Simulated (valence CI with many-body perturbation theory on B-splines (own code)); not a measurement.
E1 line list for Sg⁹²⁺

Calculated by relativistic CI+MBPT: four valence electrons over a frozen Dirac-Fock core [Ne], a basis of 11 s, 11 p, 10 d, 8 f, 5 g, 2 h functions for each j, with the one-electron correlation potential Σ1, the two-electron term Σ2, the three-electron term Σ3, Breit, model QED; selected CI, second order for the rest, scaled by the run's own slope (own B-spline code, finite nucleus).

No measured spectrum was set against this ion. As an estimate, large intervals hold to a few tenths of a per cent, small ones and those within an open d or f shell to about a per cent. Among the levels kept, up to 700 cm⁻¹ of a level comes from second order outside the variational space, and about a tenth of that is noise between levels of different J, which matters for small intervals.

Lines 1 to 50 of 514 in falling wavelength, among levels below 64129 × 10³ cm⁻¹, chosen from the strongest by gf and those to the six lowest levels. Wavelengths and rates use the calculated energies. Electric multipoles are in the length gauge, E1 and E2 with the static RPA response of the core. Weak lines are less certain than strong ones. Lines between different terms over intervals too small for the method are left out, as are lines whose strength nearly cancels.

Levels are named by their leading jj configuration (3d3/2^4 stands for four electrons in 3d with j = 3/2), which in mixed levels can hold well under half, so a name can repeat and another be missing. Letters in brackets count levels of one name in rising energy.

```tsv
λ vac (nm)	Upper	Lower	A (s⁻¹)	S (a.u.) with core polarisation	S without
5.005	(3s 3p1/2 3d3/2 3d5/2) J=5	(3s^2 3d3/2 3d5/2) J=4	2.54e+10	1.73e-02	1.75e-02
4.241	(3s 3p1/2 3p3/2 3d5/2) J=5	(3s^2 3p3/2 3d5/2) J=4	5.14e+10	2.13e-02	2.15e-02
4.234	(3s 3p1/2 3d5/2^2) J=5	(3s^2 3d5/2^2) J=4	6.56e+10	2.70e-02	2.73e-02
4.153	(3s 3p1/2^2 3p3/2) J=2	(3s^2 3p1/2 3p3/2) J=2	3.18e+10	5.62e-03	5.69e-03
4.151	(3s 3p1/2 3p3/2 3d5/2) J=4 [c]	(3s^2 3p3/2 3d5/2) J=3	3.90e+10	1.24e-02	1.25e-02
4.150	(3s 3p1/2 3d5/2^2) J=3 [a]	(3s^2 3d5/2^2) J=2	6.19e+10	1.53e-02	1.55e-02
4.090	(3s 3p1/2 3p3/2 3d5/2) J=3 [b]	(3s^2 3p3/2 3d5/2) J=2	5.34e+10	1.26e-02	1.28e-02
4.035	(3s 3p1/2 3p3/2 3d3/2) J=3 [c]	(3s^2 3p3/2 3d3/2) J=3	5.75e+10	1.31e-02	1.32e-02
3.985	(3s 3p1/2^2 3p3/2) J=2	(3s^2 3p1/2 3p3/2) J=1	4.53e+10	7.08e-03	7.16e-03
3.970	(3s 3p1/2^2 3d5/2) J=3	(3s^2 3p1/2 3d5/2) J=2	7.02e+10	1.52e-02	1.54e-02
3.949	(3s 3p1/2 3d3/2 3d5/2) J=4 [b]	(3s 3p1/2 3p3/2 3d5/2) J=3 [c]	4.70e+10	1.29e-02	1.30e-02
3.897	(3p1/2^2 3p3/2 3d5/2) J=3	(3s 3p1/2 3p3/2 3d5/2) J=2 [c]	5.64e+10	1.15e-02	1.17e-02
3.880	(3s 3p1/2^2 3d3/2) J=1	(3s^2 3p1/2 3d3/2) J=2	8.73e+10	7.55e-03	7.64e-03
3.875	(3s 3p1/2 3d5/2^2) J=4 [b]	(3s^2 3d5/2^2) J=4	5.52e+10	1.43e-02	1.44e-02
3.842	(3s 3p1/2 3d5/2^2) J=3 [b]	(3s^2 3d5/2^2) J=4	7.20e+10	1.41e-02	1.43e-02
3.830	(3s 3p1/2^2 3d3/2) J=1	(3s 3p1/2^2 3p3/2) J=1	3.68e+10	3.06e-03	3.09e-03
3.816	(3p1/2^2 3d5/2^2) J=4	(3s 3p1/2 3d5/2^2) J=3 [b]	9.90e+10	2.44e-02	2.47e-02
3.784	(3p1/2^2 3d5/2^2) J=4	(3s 3p1/2 3d5/2^2) J=4 [b]	8.41e+10	2.02e-02	2.05e-02
3.746	(3s 3p1/2^2 3p3/2) J=1	(3s^2 3p1/2 3p3/2) J=2	9.44e+10	7.34e-03	7.43e-03
3.741	(3p1/2^2 3p3/2 3d3/2) J=3	(3s 3p1/2 3p3/2 3d3/2) J=3 [c]	7.09e+10	1.28e-02	1.30e-02
3.734	(3s 3p1/2^2 3d5/2) J=2	(3s^2 3p1/2 3d5/2) J=3	1.03e+11	1.32e-02	1.34e-02
3.730	(3s 3p1/2^2 3d3/2) J=2	(3s^2 3p1/2 3d3/2) J=2	7.91e+10	1.01e-02	1.03e-02
3.717	(3p1/2^2 3d3/2 3d5/2) J=3	(3s 3p1/2 3d3/2 3d5/2) J=3 [b]	7.76e+10	1.38e-02	1.39e-02
3.714	(3p1/2^2 3d5/2^2) J=2	(3s 3p1/2 3d5/2^2) J=2 [b]	1.14e+11	1.44e-02	1.45e-02
3.699	(3s^2 3p1/2 3d3/2) J=2	(3s^2 3p1/2 3p3/2) J=2	3.10e+10	3.87e-03	3.90e-03
3.684	(3s 3p1/2^2 3d3/2) J=2	(3s 3p1/2^2 3p3/2) J=1	2.86e+10	3.53e-03	3.57e-03
3.638	(3p1/2^2 3p3/2 3d5/2) J=3	(3s 3p1/2 3p3/2 3d5/2) J=4 [c]	7.78e+10	1.29e-02	1.31e-02
3.625	(3s 3p1/2 3p3/2 3d5/2) J=3 [c]	(3s^2 3p3/2 3d5/2) J=4	7.60e+10	1.25e-02	1.27e-02
3.609	(3s 3p1/2^2 3p3/2) J=1	(3s^2 3p1/2 3p3/2) J=1	4.12e+10	2.87e-03	2.90e-03
3.576	(3s 3p3/2 3d3/2^2) J=3 [a]	(3s 3p3/2^2 3d3/2) J=4	1.18e+11	1.86e-02	1.88e-02
3.576	(3p1/2^2 3d3/2^2) J=2	(3p1/2^2 3p3/2 3d3/2) J=2	1.08e+11	1.22e-02	1.23e-02
3.572	(3p1/2^2 3d3/2 3d5/2) J=2	(3p1/2^2 3p3/2 3d5/2) J=3	1.02e+11	1.15e-02	1.16e-02
3.553	(3s 3p1/2 3d3/2^2) J=3	(3s 3p1/2 3p3/2 3d3/2) J=4	9.87e+10	1.53e-02	1.55e-02
3.550	(3p1/2^2 3d5/2^2) J=2	(3s 3p1/2 3d5/2^2) J=3 [a]	1.72e+11	1.90e-02	1.92e-02
3.549	(3p1/2^2 3d3/2 3d5/2) J=4	(3s 3p1/2 3d3/2 3d5/2) J=4 [c]	8.06e+10	1.60e-02	1.62e-02
3.545	(3p1/2^2 3p3/2 3d5/2) J=2	(3s 3p1/2 3p3/2 3d5/2) J=3 [b]	1.40e+11	1.54e-02	1.56e-02
3.542	(3p1/2^2 3d3/2^2) J=2	(3s 3p1/2 3d3/2^2) J=3	1.83e+11	2.00e-02	2.02e-02
3.537	(3s 3p1/2 3p3/2 3d3/2) J=2 [b]	(3s 3p1/2 3p3/2^2) J=3	1.56e+11	1.70e-02	1.72e-02
3.494	(3p1/2^2 3d5/2^2) J=4	(3s 3p1/2 3d5/2^2) J=5	1.61e+11	3.06e-02	3.09e-02
3.483	(3p1/2^2 3d3/2 3d5/2) J=4	(3s 3p1/2 3d3/2 3d5/2) J=5	1.63e+11	3.05e-02	3.09e-02
3.481	(3s 3p1/2^2 3d3/2) J=1	(3s 3p1/2^2 3p3/2) J=2	1.94e+10	1.21e-03	1.22e-03
3.474	(3p1/2^2 3p3/2 3d3/2) J=1	(3s 3p1/2 3p3/2 3d3/2) J=2 [b]	1.70e+11	1.06e-02	1.07e-02
3.450	(3p1/2^2 3d3/2 3d5/2) J=3	(3s 3p1/2 3d3/2 3d5/2) J=4 [b]	1.54e+11	2.19e-02	2.21e-02
3.409	(3s 3p1/2 3d3/2 3d5/2) J=4 [b]	(3s 3p1/2 3p3/2 3d5/2) J=5	1.02e+11	1.79e-02	1.81e-02
3.360	(3s 3p1/2^2 3d3/2) J=2	(3s 3p1/2^2 3p3/2) J=2	1.55e+10	1.45e-03	1.47e-03
3.270	(3p1/2^2 3p3/2 3d3/2) J=3	(3s 3p1/2 3p3/2 3d3/2) J=4	8.52e+10	1.03e-02	1.04e-02
2.934	(3s^2 3p1/2 3d3/2) J=1	(3s^2 3p1/2 3p3/2) J=2	3.01e+10	1.12e-03	1.14e-03
2.849	(3s^2 3p1/2 3d3/2) J=1	(3s^2 3p1/2 3p3/2) J=1	2.03e+09	6.96e-05	6.98e-05
1.750	(3s 3p1/2 3d5/2^2) J=3 [b]	(3s^2 3d3/2 3d5/2) J=2	2.92e+11	5.40e-03	5.45e-03
1.738	(3p1/2^2 3d5/2^2) J=4	(3s 3p1/2 3d3/2 3d5/2) J=3 [d]	3.01e+11	7.02e-03	7.07e-03
```

The run behind this needed 2.2 min of wall time on one thread of AMD EPYC 7R43 (Zen 3). The host was shared with other jobs, which can slow a run.
